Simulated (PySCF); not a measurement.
PySCF input (BP86/def2-TZVPD):

```python
from pyscf import gto, scf, dft

mol = gto.M(
    atom='''
    Al    0.03958841    0.04681666    1.24054005
    Al   -0.03958841   -0.04681666   -1.24054005
    H     1.32878707   -0.34647556    2.14043714
    H    -1.19064031    0.50984583    2.18852106
    H     1.19064031   -0.50984583   -2.18852106
    H    -1.32878707    0.34647556   -2.14043714
    ''',
    basis='def2-tzvpd',
    charge=-1,
    spin=1,
    verbose=4,
)

mf = dft.UKS(mol, xc='bp86').density_fit(auxbasis='def2-universal-jkfit')
mf.grids.level = 3
mf.conv_tol = 1e-9
mf.max_cycle = 100
mf.max_memory = 1500
mf.kernel()
if not mf.converged:
    mf = mf.newton()
    mf.kernel(mf.make_rdm1())
for _ in range(2):
    mo, _, stable, _ = mf.stability(return_status=True)
    if stable:
        break
    mf.kernel(mf.make_rdm1(mo, mf.mo_occ))
mf.analyze()
```

Output:

```
PySCF version 2.14.0

[INPUT] verbose = 4
[INPUT] num. atoms = 6
[INPUT] num. electrons = 31
[INPUT] charge = -1
[INPUT] spin (= nelec alpha-beta = 2S) = 1
[INPUT] symmetry False subgroup None
[INPUT] Mole.unit = angstrom
[INPUT] Symbol           X                Y                Z      unit          X                Y                Z       unit  Magmom
[INPUT]  1 Al     0.039588410000   0.046816660000   1.240540050000 AA    0.074811252607   0.088470665467   2.344280941054 Bohr   0.0
[INPUT]  2 Al    -0.039588410000  -0.046816660000  -1.240540050000 AA   -0.074811252607  -0.088470665467  -2.344280941054 Bohr   0.0
[INPUT]  3 H      1.328787070000  -0.346475560000   2.140437140000 AA    2.511043640163  -0.654743917255   4.044839981447 Bohr   0.0
[INPUT]  4 H     -1.190640310000   0.509845830000   2.188521060000 AA   -2.249984098767   0.963468984452   4.135705421243 Bohr   0.0
[INPUT]  5 H      1.190640310000  -0.509845830000  -2.188521060000 AA    2.249984098767  -0.963468984452  -4.135705421243 Bohr   0.0
[INPUT]  6 H     -1.328787070000   0.346475560000  -2.140437140000 AA   -2.511043640163   0.654743917255  -4.044839981447 Bohr   0.0

nuclear repulsion = 61.3492434340405
number of shells = 50
number of NR pGTOs = 182
number of NR cGTOs = 122
basis = def2-tzvpd
ecp = {}

******** <class 'pyscf.df.df_jk.DFUKS'> ********
method = DFUKS
initial guess = minao
damping factor = 0
level_shift factor = 0
DIIS = <class 'pyscf.scf.diis.CDIIS'>
diis_start_cycle = 1
diis_space = 8
diis_damp = 0
SCF conv_tol = 1e-09
SCF conv_tol_grad = None
SCF max_cycles = 100
direct_scf = False
number electrons alpha = 16  beta = 15
XC library pyscf.dft.libxc version 7.1.2
    S. Lehtola, C. Steigemann, M. J. T. Oliveira, and M. A. L. Marques,  SoftwareX 7, 1–5 (2018)
XC functionals = bp86
    A. D. Becke,  Phys. Rev. A 38, 3098 (1988)
    J. P. Perdew,  Phys. Rev. B 33, 8822 (1986)
    J. P. Perdew,  Phys. Rev. B 34, 7406–7406 (1986)
radial grids:
    Treutler-Ahlrichs [JCP 102, 346 (1995); DOI:10.1063/1.469408] (M4) radial grids

becke partition: Becke, JCP 88, 2547 (1988); DOI:10.1063/1.454033
pruning grids: <function nwchem_prune>
grids dens level: 3
symmetrized grids: False
atomic radii adjust function: <function treutler_atomic_radii_adjust>
small_rho_cutoff = 0
Set gradient conv threshold to 3.16228e-05
tot grids = 77592
init E= -487.019941701878
  alpha nocc = 16  HOMO = -0.146235142804072  LUMO = -0.0721446735903797
  beta  nocc = 15  HOMO = -0.258732365648042  LUMO = -0.146235142804073

WARN: HOMO -0.146235142804072 >= LUMO -0.146235142804073
[...]
  beta  nocc = 15  HOMO = -0.0366063108492884  LUMO = 0.0566688984327417
  HOMO = 0.0234509301191  LUMO = 0.0566688984327  gap/eV = 0.90391
Extra cycle  E= -487.323772700822  delta_E= -4.55e-13  |g|= 2.87e-07  |ddm|= 2.41e-06
converged SCF energy = -487.323772700822  <S^2> = 0.75457768  2S+1 = 2.0045725
uhf_internal: lowest eigs of H = [0.15879772 0.16172928 0.18255806]
<class 'pyscf.df.df_jk.DFUKS'> wavefunction is stable in the internal stability analysis
**** SCF Summaries ****
Total Energy =                        -487.323772700821564
Nuclear Repulsion Energy =              61.349243434040517
One-electron Energy =                 -804.645505418283619
Two-electron Energy =                  255.972489283421481
Two-electron Coulomb Energy =          294.919733141261077
DFT Exchange-Correlation Energy =      -38.947243857839602
HOMO-LUMO gap [eV] =                     0.903906958583057
**** MO energy ****
                             alpha | beta                alpha | beta
MO #1   energy= -55.2109531093754  | -55.2102069504213  occ= 1 | 1
MO #2   energy= -55.2109260174031  | -55.2101798803051  occ= 1 | 1
MO #3   energy= -3.73669216638401  | -3.73575828228161  occ= 1 | 1
MO #4   energy= -3.73659446128675  | -3.73565926955241  occ= 1 | 1
MO #5   energy= -2.34338338508595  | -2.34067867131986  occ= 1 | 1
MO #6   energy= -2.34329070068872  | -2.34058697392259  occ= 1 | 1
MO #7   energy= -2.33662163183228  | -2.33606100072097  occ= 1 | 1
MO #8   energy= -2.33652441581894  | -2.33596302834432  occ= 1 | 1
MO #9   energy= -2.33629814563731  | -2.33588308660486  occ= 1 | 1
MO #10  energy= -2.33522046956851  | -2.33479836272373  occ= 1 | 1
MO #11  energy= -0.205237948321749 | -0.19681543139594  occ= 1 | 1
MO #12  energy= -0.168791998358081 | -0.164035404673433 occ= 1 | 1
MO #13  energy= -0.0937050037975808 | -0.0926373959092981 occ= 1 | 1
MO #14  energy= -0.0826024984654694 | -0.0821436097375319 occ= 1 | 1
MO #15  energy= -0.0439252140288833 | -0.0366063108492884 occ= 1 | 1
MO #16  energy= 0.0234509301190844 | 0.0566688984327417 occ= 1 | 0
MO #17  energy= 0.0953986463825984 | 0.117181074160922  occ= 0 | 0
MO #18  energy= 0.118407184346243  | 0.122571813317096  occ= 0 | 0
MO #19  energy= 0.120768887710969  | 0.127073398982932  occ= 0 | 0
MO #20  energy= 0.141015480129637  | 0.146173752036264  occ= 0 | 0
MO #21  energy= 0.152767096125253  | 0.156966539976692  occ= 0 | 0
MO #22  energy= 0.155357514391721  | 0.169261252819658  occ= 0 | 0
MO #23  energy= 0.16414661124575   | 0.172896899242088  occ= 0 | 0
MO #24  energy= 0.165418617994454  | 0.173175374653819  occ= 0 | 0
MO #25  energy= 0.169828570256182  | 0.175354380675396  occ= 0 | 0
MO #26  energy= 0.187009338239734  | 0.18775845275632   occ= 0 | 0
MO #27  energy= 0.194975466275036  | 0.200894040436064  occ= 0 | 0
MO #28  energy= 0.199509428186687  | 0.20523613131065   occ= 0 | 0
MO #29  energy= 0.203471640806632  | 0.211448325968848  occ= 0 | 0
MO #30  energy= 0.207008029311828  | 0.214808153915793  occ= 0 | 0
MO #31  energy= 0.232319322728333  | 0.240332987802207  occ= 0 | 0
MO #32  energy= 0.266156260962329  | 0.2685433332918    occ= 0 | 0
MO #33  energy= 0.267689081456021  | 0.274730436953193  occ= 0 | 0
MO #34  energy= 0.277367048217416  | 0.282625016630779  occ= 0 | 0
MO #35  energy= 0.288917454048432  | 0.293985939547337  occ= 0 | 0
MO #36  energy= 0.29433558051414   | 0.306096104632921  occ= 0 | 0
MO #37  energy= 0.302217732247379  | 0.314159791351612  occ= 0 | 0
MO #38  energy= 0.308639306719211  | 0.319897888216461  occ= 0 | 0
MO #39  energy= 0.320187214726152  | 0.330297386579989  occ= 0 | 0
MO #40  energy= 0.324434089380273  | 0.336524673293337  occ= 0 | 0
MO #41  energy= 0.326235402788234  | 0.337271670972232  occ= 0 | 0
MO #42  energy= 0.337557833610669  | 0.338689448078453  occ= 0 | 0
MO #43  energy= 0.357550116290096  | 0.365091920030592  occ= 0 | 0
MO #44  energy= 0.371787212081533  | 0.388056122983322  occ= 0 | 0
MO #45  energy= 0.374603868397731  | 0.388790407544767  occ= 0 | 0
MO #46  energy= 0.387259011418324  | 0.393273540433447  occ= 0 | 0
MO #47  energy= 0.38737523310851   | 0.400342127024821  occ= 0 | 0
MO #48  energy= 0.405880404795548  | 0.413615809468192  occ= 0 | 0
MO #49  energy= 0.417181206637047  | 0.426072834056746  occ= 0 | 0
MO #50  energy= 0.419306203570365  | 0.434977462890335  occ= 0 | 0
MO #51  energy= 0.439255254615794  | 0.446825009701135  occ= 0 | 0
MO #52  energy= 0.445847810105664  | 0.449053645671162  occ= 0 | 0
MO #53  energy= 0.448193258618009  | 0.463346063600568  occ= 0 | 0
MO #54  energy= 0.466335270030514  | 0.474205869541473  occ= 0 | 0
MO #55  energy= 0.486284436529631  | 0.509448468745793  occ= 0 | 0
MO #56  energy= 0.509813007510498  | 0.521086999459742  occ= 0 | 0
MO #57  energy= 0.517810550908588  | 0.523416511569454  occ= 0 | 0
MO #58  energy= 0.556292375787269  | 0.562752624057781  occ= 0 | 0
MO #59  energy= 0.573927408324142  | 0.582124171728598  occ= 0 | 0
MO #60  energy= 0.584872029811382  | 0.590337001608416  occ= 0 | 0
MO #61  energy= 0.589780819556252  | 0.594219148997589  occ= 0 | 0
MO #62  energy= 0.591486571556872  | 0.604635839028232  occ= 0 | 0
MO #63  energy= 0.667996842337021  | 0.672012303757984  occ= 0 | 0
MO #64  energy= 0.675023233023333  | 0.67697149689473   occ= 0 | 0
MO #65  energy= 0.693254052913076  | 0.703408212678374  occ= 0 | 0
MO #66  energy= 0.728925812326915  | 0.738218350503383  occ= 0 | 0
MO #67  energy= 0.778685140226036  | 0.787126382149985  occ= 0 | 0
MO #68  energy= 0.831866173063913  | 0.848433783717955  occ= 0 | 0
MO #69  energy= 0.850476463203277  | 0.85884217187547   occ= 0 | 0
MO #70  energy= 0.864607194858045  | 0.877973872847994  occ= 0 | 0
MO #71  energy= 0.870267144805699  | 0.891044283247669  occ= 0 | 0
MO #72  energy= 0.889668776121644  | 0.891210278108635  occ= 0 | 0
MO #73  energy= 0.907675309073838  | 0.936409670605585  occ= 0 | 0
MO #74  energy= 0.921907936651406  | 0.939952136078136  occ= 0 | 0
MO #75  energy= 0.940287062381521  | 0.957908298059129  occ= 0 | 0
MO #76  energy= 0.942298928246936  | 0.96132473404748   occ= 0 | 0
MO #77  energy= 0.974602554267965  | 0.980513464171246  occ= 0 | 0
MO #78  energy= 0.976501812038119  | 0.99083499124211   occ= 0 | 0
MO #79  energy= 0.999858600662035  | 1.01980458927293   occ= 0 | 0
MO #80  energy= 1.02070873411742   | 1.03565198547428   occ= 0 | 0
MO #81  energy= 1.05204485605724   | 1.06854033216973   occ= 0 | 0
MO #82  energy= 1.06541072325486   | 1.07478391213978   occ= 0 | 0
MO #83  energy= 1.067763316874     | 1.07554175750032   occ= 0 | 0
MO #84  energy= 1.07988615083228   | 1.08282518309671   occ= 0 | 0
MO #85  energy= 1.08637308471295   | 1.10279634407729   occ= 0 | 0
MO #86  energy= 1.08906034668031   | 1.10454332176831   occ= 0 | 0
MO #87  energy= 1.08918520785376   | 1.11032844786748   occ= 0 | 0
MO #88  energy= 1.23593563238597   | 1.23842617780919   occ= 0 | 0
MO #89  energy= 1.24960724110104   | 1.27290326878587   occ= 0 | 0
MO #90  energy= 1.25859263622791   | 1.27299933741677   occ= 0 | 0
MO #91  energy= 1.33022103560897   | 1.34148024746643   occ= 0 | 0
MO #92  energy= 1.38783666590724   | 1.39170861969615   occ= 0 | 0
MO #93  energy= 1.82256374078309   | 1.82892396962947   occ= 0 | 0
MO #94  energy= 1.8540034310616    | 1.85295183233531   occ= 0 | 0
MO #95  energy= 1.89286518528164   | 1.89184075486996   occ= 0 | 0
MO #96  energy= 1.89947508746967   | 1.90471884487456   occ= 0 | 0
MO #97  energy= 1.93414279203257   | 1.93698893640978   occ= 0 | 0
MO #98  energy= 2.01421881243269   | 2.02288711459526   occ= 0 | 0
MO #99  energy= 2.02369462341652   | 2.02532957090045   occ= 0 | 0
MO #100 energy= 2.02650541721294   | 2.03022060949261   occ= 0 | 0
MO #101 energy= 2.16739784158302   | 2.18121410435787   occ= 0 | 0
MO #102 energy= 2.1960022963959    | 2.1968195486765    occ= 0 | 0
MO #103 energy= 2.20108159961564   | 2.20250086892029   occ= 0 | 0
MO #104 energy= 2.22638590967759   | 2.22766395109155   occ= 0 | 0
[...]
```
